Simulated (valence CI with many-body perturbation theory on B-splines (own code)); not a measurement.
**Xe²¹⁺: what the settings do**

Calculated by valence CI with perturbative core correlation (CI+MBPT): five valence electrons over a frozen Dirac-Fock core [Ar] 3d10, radial functions for each j: 6 s, 6 p, 5 d, 3 f, 1 g, with the one-electron correlation potential Σ1 (screened to all orders), the two-electron term Σ2, the three-electron term Σ3, Breit, model QED; selected single and double excitations, second order for the rest, scaled by the run's own slope (own B-spline code, finite nucleus).

No measured levels were compared; by estimate levels hold to about 250 cm⁻¹ or 0.2 % of their energy and the worst to 1 %, as in measured heavy ions of charge 2 to 7; those with d or f electrons hold less well. Among the levels kept, up to 690 cm⁻¹ of a level comes from second order outside the variational space, and about a tenth of that is noise between levels of different J, which matters for small intervals.

The reference run has the lowest level (4s^2 4p1/2^2 4p3/2) J=3/2 and an ionisation energy of 651.578 eV. Its largest variational space holds 9987 state functions.

Levels are named by their leading jj configuration (3d3/2^4 stands for four electrons in 3d with j = 3/2), which in mixed levels can hold well under half, so a name can repeat and another be missing. Letters in brackets count levels of one name in rising energy.

Changed runs:
A. factor on the speed of light 1 → 100; QED terms on → off
B. Davidson tolerance 2e-05 → 0.001
C. QED terms on → off; scale of Σ1 1 → 0.9
D. cutoff of virtual states (hartree) 5832 → 112.67 (bad on purpose)

Excitation energies of the reference run in cm⁻¹, and shifts in cm⁻¹:

| Level | Reference | A | B | C | D |
| --- | --- | --- | --- | --- | --- |
| (4s^2 4p1/2 4p3/2^2) J=3/2 | 107891 | -59661 | 0 | -296 | -66 |
| (4s^2 4p1/2 4p3/2^2) J=5/2 | 133080 | -84853 | 0 | -307 | -68 |
| (4s^2 4p1/2 4p3/2^2) J=1/2 | 166359 | -86065 | 0 | -299 | -67 |
| (4s^2 4p3/2^3) J=3/2 | 275647 | -195353 | 0 | -605 | -136 |
| (4s 4p1/2^2 4p3/2^2) J=5/2 | 510090 | -126789 | -0.1 | +1987 | +279 |
| (4s 4p1/2^2 4p3/2^2) J=3/2 | 570716 | -187409 | -0.1 | +1820 | +252 |
| (4s 4p1/2^2 4p3/2^2) J=1/2 | 576361 | -193050 | 0 | +1918 | +269 |
| (4s 4p1/2 4p3/2^3) J=3/2 [a] | 645940 | -188423 | -0.1 | +1526 | +188 |
| (4s 4p1/2 4p3/2^3) J=5/2 | 678390 | -220873 | -0.1 | +1558 | +192 |
| (4s^2 4p1/2^2 4d3/2) J=3/2 | 695253 |  | -0.2 | +513 | +32 |
| (4s 4p1/2 4p3/2^3) J=1/2 | 719992 |  | 0 | +1467 | +191 |
| (4s^2 4p1/2^2 4d5/2) J=5/2 | 732367 | -50882 | -0.2 | +209 | -37 |
| Ionisation energy (eV) | 651.578 | +1.397 | 0 | -0.123 | -0.168 |

A blank means that the level has no clear partner in that run.

Cost: 5 timed runs behind this took 38 to 43 s of wall time each (median 42 s), on one thread of Arm Neoverse V1. The hosts were shared with other jobs.
